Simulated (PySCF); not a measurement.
Lowest singlet excitation (eV) of eight silicon and germanium compounds: TDDFT-PBE beside TDDFT-ωB97X, computed with PySCF for isolated molecules in the bases named; differences from unrounded values. The eight are the first of their class met in an unordered collection, after screening for sound electronic states; none was chosen by its value. Each molecule has one DFT geometry for both levels.

```json
[
 {"molecule": "C₂H₃Cl₂FSi, SMILES [SiH3]C(=C(Cl)Cl)F", "basis": "def2-SVPD", "TDDFT-ωB97X": "6.15", "TDDFT-PBE": "5.14", "difference": "-1.01"},
 {"molecule": "C3H9FSi, SMILES CC[Si@H](C)F", "basis": "def2-SVPD", "TDDFT-ωB97X": "8.16", "TDDFT-PBE": "6.94", "difference": "-1.22"},
 {"molecule": "C₃H₅ClGe, SMILES ClC=C=[CH][GeH3]", "basis": "def2-SVPD", "TDDFT-ωB97X": "4.70", "TDDFT-PBE": "?", "difference": "?"},
 {"molecule": "C₂H₁₀OSi₂, SMILES [SiH3][SiH2]CCO", "basis": "def2-SVPD", "TDDFT-ωB97X": "7.30", "TDDFT-PBE": "?", "difference": "?"},
 {"molecule": "F4H2OSi2, SMILES F[SiH2]O[Si](F)(F)F", "basis": "def2-SVPD", "TDDFT-ωB97X": "8.55", "TDDFT-PBE": "7.25", "difference": "-1.30"},
 {"molecule": "Cl3H3OSi2, SMILES O([SiH2]Cl)[SiH](Cl)Cl", "basis": "def2-SVPD", "TDDFT-ωB97X": "8.07", "TDDFT-PBE": "6.71", "difference": "-1.36"},
 {"molecule": "C2H3Cl3Si, SMILES C=C[Si](Cl)(Cl)Cl", "basis": "def2-SVPD", "TDDFT-ωB97X": "6.94", "TDDFT-PBE": "?", "difference": "?"},
 {"molecule": "C4H9NSi, SMILES N[SiH2]C1=CCC1", "basis": "def2-SVPD", "TDDFT-ωB97X": "6.43", "TDDFT-PBE": "4.79", "difference": "-1.63"}
]
```

Problem. What belongs in the gaps? (The exact figures need the calculation; the answer reports its results.)

Solution. 
- C₂H₁₀OSi₂, SMILES [SiH3][SiH2]CCO, TDDFT-PBE: 5.70
- C₂H₁₀OSi₂, SMILES [SiH3][SiH2]CCO, difference: -1.61
- C₃H₅ClGe, SMILES ClC=C=[CH][GeH3], TDDFT-PBE: 4.14
- C₃H₅ClGe, SMILES ClC=C=[CH][GeH3], difference: -0.56
- C2H3Cl3Si, SMILES C=C[Si](Cl)(Cl)Cl, TDDFT-PBE: 5.53
- C2H3Cl3Si, SMILES C=C[Si](Cl)(Cl)Cl, difference: -1.41

TDDFT-PBE lies below TDDFT-ωB97X in 8 and above it in 0 of the eight; the mean signed difference is -1.26 and the largest -1.63 eV.
